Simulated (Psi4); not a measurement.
Someone meant to run R2SCAN/6-31G** (Psi4) on CuF, charge -1, doublet, geometry from GFN2-xTB (such geometries of metal compounds can be far from the true shape) (the multiplicity is a formal guess) (a gas-phase anion, which may not be bound at this level).

Here is a job for Psi4.
```
memory 2 GB

molecule {
-1 2
  Cu   -0.00000000   -0.00000000   -0.36514890
  F     0.00000000    0.00000000    1.17659091
}

set basis 6-31g**
set reference uks
set docc [20, 1]

energy('r2scan')
print_variables()
```

What the program printed (banner, timings and long lists left out):

```
   => Loading Basis Set <=

    Name: 6-31G**
    Role: ORBITAL
    Keyword: BASIS

Traceback (most recent call last):
  File "psi4", line 375, in <module>
  File "<string>", line 24, in <module>
  File "site-packages/psi4/driver/driver.py", line 533, in energy
  File "site-packages/psi4/driver/procrouting/proc.py", line 2760, in run_scf
  File "site-packages/psi4/driver/procrouting/proc.py", line 1939, in scf_helper
  File "site-packages/psi4/driver/procrouting/proc.py", line 1442, in scf_wavefunction_factory

RuntimeError:
Fatal Error: Input DOCC array has the wrong dimensions
The most recent 5 function calls were:

psi::PsiException::PsiException(std::__cxx11::basic_string<char, std::char_traits<char>, std::allocator<char> >, char const*, int)

Printing out the relevant lines from the Psithon --> Python processed input file:
    """)
    core.IO.set_default_namespace("")
    core.set_global_option("BASIS", "6-31g**")
    core.set_global_option("REFERENCE", "uks")
    core.set_global_option("DOCC", [20, 1])
--> energy('r2scan')
    print_variables()

!----------------------------------------------------------------------------------!
!                                                                                  !
! Fatal Error: Input DOCC array has the wrong dimensions                           !
! The most recent 5 function calls were:                                           !
! psi::PsiException::PsiException(std::__cxx11::basic_string<char,                 !
!     std::char_traits<char>, std::allocator<char> >, char const*, int)            !
!                                                                                  !
!----------------------------------------------------------------------------------!
```

**Question.** What went wrong, and how is it mended?

**Answer.** docc doesn't fit the electrons and irreps. The program stops before any SCF cycle: `Fatal Error: Input DOCC array has the wrong dimensions`. Mend: drop docc.
```diff
 set reference uks
-set docc [20, 1]
```
The mended run converges to -1739.97125 Eh.
